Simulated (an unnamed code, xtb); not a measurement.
## Two structures of C4H9Al

We compare a, a singlet given by its coordinates, with b, `C1C[CH2][AlH][CH2]1`, a singlet. Both are isolated molecules in the gas phase, relaxed with PBE0-D3(BJ)/def2-SVP; the shapes shown needn't be the lowest conformers.

a (Å):

```xyz
14

C     1.0556   -0.5420    0.4450
C     0.8660   -1.9048    0.6866
C     0.0017   -2.3369    1.8356
C     1.1954   -2.8756   -0.3144
Al   -0.1030   -1.4964   -1.2195
H     0.6831    0.1983    1.1556
H     1.8480   -0.2121   -0.2359
H    -0.5329   -1.4944    2.2934
H    -0.7267   -3.1009    1.5276
H     0.6540   -2.7922    2.5984
H     0.9716   -3.9247   -0.1064
H     2.1023   -2.7056   -0.9077
H    -1.6556   -1.6585   -0.9314
H     0.5575   -0.8836   -2.5239
```

Close contacts (Å): C1–C2 1.40, C1–Al5 2.24, C2–C3 1.50, C2–C4 1.43, C2–Al5 2.18, C4–Al5 2.10, C1–H6 1.09, C1–H7 1.10, C3–H8 1.10, C3–H9 1.10, C3–H10 1.10, C4–H11 1.09, C4–H12 1.10, Al5–H13 1.59, Al5–H14 1.59.

b (Å):

```yaml
atoms:
  - { symbol: C, position_ang: [-1.1099, 0.4288, 0.1796] }
  - { symbol: C, position_ang: [-0.2494, 1.5924, -0.3421] }
  - { symbol: C, position_ang: [1.1145, 1.0907, -0.8550] }
  - { symbol: C, position_ang: [-1.2117, -0.7006, -0.8640] }
  - { symbol: Al, position_ang: [0.5920, -0.6329, -1.6496] }
  - { symbol: H, position_ang: [-2.1018, 0.8013, 0.4898] }
  - { symbol: H, position_ang: [-0.6373, 0.0329, 1.0979] }
  - { symbol: H, position_ang: [-0.1430, 2.3645, 0.4398] }
  - { symbol: H, position_ang: [-0.7927, 2.0798, -1.1732] }
  - { symbol: H, position_ang: [1.6294, 1.8250, -1.4942] }
  - { symbol: H, position_ang: [1.7966, 0.9041, -0.0021] }
  - { symbol: H, position_ang: [1.3701, -1.6386, -2.6094] }
  - { symbol: H, position_ang: [-1.5576, -1.6533, -0.4331] }
  - { symbol: H, position_ang: [-1.9553, -0.4348, -1.6411] }
```

Energies in hartree; the thermal terms are from PBE0-D3(BJ)/def2-SVP harmonic frequencies (ideal gas, rigid rotor, one conformer each, 298.15 K, 1 atm) and include the zero-point energy:

```
                              a           b
E, CCSD(T)/def2-SVP  −399.120845  −399.139488
    E, MP2/def2-SVP  −399.036672  −399.056684
  E, MP2/def2-TZVPP  −399.430679  −399.448734
  zero-point energy     0.111259     0.116468
       H(298 K) − E     0.119395     0.123526
       G(298 K) − E     0.080858     0.088070
```

Q: Correct the CCSD(T) difference for the basis set by the MP2 change, then work out ΔE, ΔE₀, ΔH and ΔG for a → b in kcal/mol (1 Eh = 627.51 kcal/mol) and the equilibrium ratio [b]/[a].

A: 1. Differences b − a: CCSD(T) −0.018643, MP2 in the small set −0.020012, MP2 in the large set −0.018055 Eh.
2. ΔE = −0.018643 + (−0.018055 − (−0.020012)) = −0.016686 Eh = −10.47 kcal/mol.
3. ΔE₀ = ΔE + ΔZPE = −0.016686 + (+0.005209) Eh = −7.20 kcal/mol.
4. ΔH = ΔE + (+0.004131) Eh = −7.88 kcal/mol.
5. ΔG = ΔE + (+0.007212) Eh = −5.95 kcal/mol, so ΔS = (ΔH − ΔG)/T = −27.1 J/(mol K).
6. kT = 0.9442 mEh, so K = [b]/[a] = exp(−ΔG/kT) = exp(+10.03) ≈ 2.3 × 10^4.

Structure b is favoured at this temperature. An error of 1 kcal/mol in ΔG would change K by a factor of 5.4. Mirror images and further conformers aren't counted.

Other levels gave ΔE = −11.9 (PBE0-D3(BJ)/def2-SVP); −12.9 (HF/def2-SVP); −12.6 (MP2/def2-SVP); −11.7 (CCSD(T)/def2-SVP) kcal/mol. The correlated steps freeze 9 core orbitals. Programs: unnamed code.

The unnamed code was a development build.
